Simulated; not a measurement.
Values are calculated unless marked as measured or tabulated.
Species: Hf IV. Configuration: [Xe] 4f14 5d1.

Code: a radial shooting solver on a logarithmic mesh with Libxc functionals. Model: scalar-relativistic Kohn-Sham, MS2 meta-GGA, spin-unpolarised, spherical densities, finite nucleus; meta-GGA in the generalised Kohn-Sham scheme; Fermi nuclear charge, rms radius 5.347 fm.

Energy parts (eV):
| part | energy |
|---|---|
| total | -410186.06 |
| kinetic | 449324.83 |
| electron-nucleus | -1009962.99 |
| Hartree | 158775.12 |
| exchange-correlation | -8323.02 |

Orbitals (lengths in bohr, moments of r in powers of bohr):
1s: occ. 2; eigenvalue (eV) -65342.47; <r^2> 0.0004949; <r> 0.01898; <1/r> 83.81
2s: occ. 2; eigenvalue (eV) -11206.73; <r^2> 0.007633; <r> 0.08033; <1/r> 19.58
2p: occ. 6; eigenvalue (eV) -9838.493; <r^2> 0.006284; <r> 0.07172; <1/r> 17.85
3s: occ. 2; eigenvalue (eV) -2580.053; <r^2> 0.04965; <r> 0.2084; <1/r> 7.248
3p: occ. 6; eigenvalue (eV) -2169.745; <r^2> 0.05035; <r> 0.2084; <1/r> 6.714
3d: occ. 10; eigenvalue (eV) -1685.236; <r^2> 0.04189; <r> 0.1890; <1/r> 6.347
4s: occ. 2; eigenvalue (eV) -544.1871; <r^2> 0.2471; <r> 0.4679; <1/r> 3.062
4p: occ. 6; eigenvalue (eV) -409.3833; <r^2> 0.2812; <r> 0.4972; <1/r> 2.790
4d: occ. 10; eigenvalue (eV) -235.1832; <r^2> 0.3320; <r> 0.5350; <1/r> 2.474
4f: occ. 14; eigenvalue (eV) -44.1180; <r^2> 0.5839; <r> 0.6736; <1/r> 1.920
5s: occ. 2; eigenvalue (eV) -94.3319; <r^2> 1.439; <r> 1.132; <1/r> 1.170
5p: occ. 6; eigenvalue (eV) -62.5899; <r^2> 1.980; <r> 1.323; <1/r> 0.9834
5d: occ. 1; eigenvalue (eV) -27.0283; <r^2> 4.308; <r> 1.929; <1/r> 0.6608

The highest occupied level is 5d at -27.028 eV. For comparison, the ionisation energy in NIST's Atomic Spectra Database is 33.37 eV (semi-empirical). In exact Kohn-Sham theory the highest level is minus the ionisation energy, but local and semilocal functionals leave it too shallow, through self-interaction and a potential that decays too fast; potentials with the right tail come closer. Summed over all electrons, <r^2> = 33.61 bohr^2, which gives a Langevin (diamagnetic) susceptibility term of -26.6 x 10^-6 cm^3/mol. The density falls to 0.001 e/bohr^3 at r = 3.27 bohr.

Beside tabulated values, note that spin-unpolarised runs miss the spin-polarisation part of the exchange energy of open shells.

Cost: the calculation behind this took 0.16 s of wall time on one thread (processor not recorded).
